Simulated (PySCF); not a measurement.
## Spinor energies of Cm⁵⁸⁺ (curium, charge +58)

Start: [Kr] 4d2; 4d3/2 filled at m_j = +1/2, +3/2. Calculated with PySCF 2.14 in an uncontracted even-tempered set (16 s from 9.9 bohr⁻², ratio 2.8; 14 p from 13 bohr⁻², ratio 2.8; 9 d from 13 bohr⁻², ratio 2.8; 3 f from 47 bohr⁻², ratio 3): generalised Hartree-Fock with the X2C-1e Hamiltonian and a Gaussian nucleus; one run each with spin-orbit coupling (SO) switched off, then screened by Boettger's factors.

```
spinor shell  electrons  ε, spin-free (eV)  ε, screened SO (eV)  weight of nominal j (screened SO)  rms radius, screened SO (bohr)
       1s1/2          2          -132408.4            -132299.4                              1.000                          0.0143
       2s1/2          2           -28033.5             -27996.0                              1.000                          0.0579
       2p1/2          2           -23608.0             -27136.3                              1.000                          0.0483
       2p3/2          4           -23608.0             -22388.3                              1.000                          0.0584
       3s1/2          2            -9602.4              -9588.1                              1.000                           0.147
       3p1/2          2            -8356.8              -9206.8                              1.000                           0.139
       3p3/2          4            -8356.8              -8049.2                              1.000                           0.158
       3d3/2          4            -7344.2              -7478.6                              1.000                           0.136
       3d5/2          6            -7344.2              -7242.7                              1.000                           0.141
       4s1/2          2            -4465.9              -4460.5                              1.000                           0.307
       4p1/2          2            -4015.6              -4301.8                              1.000                           0.299
       4d3/2          2            -3638.4              -3680.1                              1.000                           0.311
```

Q: Where does 4p3/2 lie, and what is the 4p spin-orbit splitting (screened SO)?

A: At -3909.8 eV, 391.96 eV above 4p1/2.

```json
{"quantity": "E (hartree)", "spin-free": "-28508.94581", "screened SO": "-28627.08352"}
{"quantity": "M_J", "spin-free": "2", "screened SO": "2"}
{"quantity": "⟨J²⟩", "spin-free": "8.001", "screened SO": "6.003"}
{"quantity": "⟨L²⟩", "spin-free": "12.000", "screened SO": "10.232"}
{"quantity": "⟨S²⟩", "spin-free": "2.000", "screened SO": "1.727"}
```

Each row is a mean over spinors that exchange with the open shell spreads, by up to 24.290 eV (4p1/2).

Breit and QED terms are absent; they matter most for the inner s and p1/2 levels.

Densities and radii are taken from the X2C orbitals without a picture-change correction, which distorts them close to the nucleus.

Without spin-orbit coupling the j labels of p, d and f shells carry no meaning; the spin-free column gives the mean over the occupied spinors of each nl shell, and its ⟨J²⟩ belongs to a mixture of degenerate components.

Of two timed runs behind this, the shorter took 9 s of wall time and the longer 23 s, on one thread of Arm Neoverse N1. The hosts were shared with other jobs, which can slow a run. Work shared with other runs, such as the integrals, isn't counted.
